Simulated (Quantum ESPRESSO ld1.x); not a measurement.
All-electron atom: Cm9+ in [Hg] 5f5 6p2.

All-electron calculation, scalar-relativistic Kohn-Sham, LDA (Slater exchange, Perdew-Zunger correlation), spin-polarised, spherical densities, point nucleus; open shells are filled with parallel spins first. Program: ld1.x of Quantum ESPRESSO 7.5.

Energy parts (hartree):
part                      energy
total                 -31190.152
kinetic                37463.982
electron-nucleus      -79271.570
Hartree                11107.876
exchange-correlation    -490.439

Orbitals (lengths in bohr, moments of r in powers of bohr; <r^-3> diverges for s and p1/2; r(max) is where P^2 peaks):
| orbital | occ. | eigenvalue (hartree) | <r^-3> | r(max) | <r> | <1/r> |
|---|---|---|---|---|---|---|
| 1s up | 1 | -4741.46 | - | 0.007493 | 0.01278 | 133.3 |
| 1s down | 1 | -4741.45 | - | 0.007493 | 0.01278 | 133.3 |
| 2s up | 1 | -905.250 | - | 0.04514 | 0.05366 | 31.40 |
| 2s down | 1 | -905.246 | - | 0.04514 | 0.05366 | 31.40 |
| 2p up | 3 | -740.496 | 57070 | 0.03910 | 0.05066 | 25.51 |
| 2p down | 3 | -740.490 | 57070 | 0.03910 | 0.05066 | 25.51 |
| 3s up | 1 | -235.318 | - | 0.1282 | 0.1386 | 11.52 |
| 3s down | 1 | -235.288 | - | 0.1282 | 0.1386 | 11.52 |
| 3p up | 3 | -190.096 | 14080 | 0.1321 | 0.1439 | 9.875 |
| 3p down | 3 | -190.065 | 14080 | 0.1321 | 0.1439 | 9.876 |
| 3d up | 5 | -153.604 | 1501 | 0.1082 | 0.1312 | 9.116 |
| 3d down | 5 | -153.578 | 1502 | 0.1082 | 0.1312 | 9.117 |
| 4s up | 1 | -65.0165 | - | 0.2847 | 0.2987 | 5.041 |
| 4s down | 1 | -64.9919 | - | 0.2847 | 0.2987 | 5.040 |
| 4p up | 3 | -50.2784 | 3791 | 0.3066 | 0.3239 | 4.375 |
| 4p down | 3 | -50.2550 | 3790 | 0.3067 | 0.3239 | 4.375 |
| 4d up | 5 | -36.4126 | 371.6 | 0.3092 | 0.3352 | 3.952 |
| 4d down | 5 | -36.3870 | 371.7 | 0.3093 | 0.3351 | 3.952 |
| 4f up | 7 | -22.0357 | 84.66 | 0.2659 | 0.3274 | 3.615 |
| 4f down | 7 | -22.0020 | 84.68 | 0.2659 | 0.3272 | 3.616 |
| 5s up | 1 | -18.4744 | - | 0.5841 | 0.6116 | 2.314 |
| 5s down | 1 | -18.3773 | - | 0.5834 | 0.6103 | 2.320 |
| 5p up | 3 | -13.7919 | 954.9 | 0.6514 | 0.6897 | 1.984 |
| 5p down | 3 | -13.6733 | 962.5 | 0.6503 | 0.6878 | 1.990 |
| 5d up | 5 | -9.11244 | 78.95 | 0.7289 | 0.7944 | 1.672 |
| 5d down | 5 | -8.97160 | 79.89 | 0.7268 | 0.7911 | 1.680 |
| 5f up | 5 | -4.73044 | 11.10 | 0.8838 | 1.035 | 1.241 |
| 5f down | 0 | -4.56345 | 11.28 | 0.8775 | 1.032 | 1.248 |
| 6s up | 1 | -6.41908 | - | 1.192 | 1.251 | 1.067 |
| 6s down | 1 | -6.23778 | - | 1.190 | 1.254 | 1.065 |
| 6p up | 2 | -5.06525 | 221.3 | 1.377 | 1.447 | 0.9057 |
| 6p down | 0 | -4.89551 | 216.6 | 1.380 | 1.458 | 0.8977 |

The highest occupied level is 5f up at -128.72 eV. The configuration is held as typed, so some empty levels lie below it. Summed over all electrons, <r^2> = 29.81 bohr^2, which gives a Langevin (diamagnetic) susceptibility term of -23.6 x 10^-6 cm^3/mol. Spin moment in Bohr magnetons: 7. For comparison, the ionisation energy in NIST's Atomic Spectra Database is 144 eV (theoretical). In exact Kohn-Sham theory the highest level is minus the ionisation energy, but local and semilocal functionals leave it too shallow, through self-interaction and a potential that decays too fast; potentials with the right tail come closer.

Beside tabulated values, note that scalar-relativistic runs lack spin-orbit coupling.

Timing: the calculation behind this took 3 s of wall time on one thread (processor not recorded).
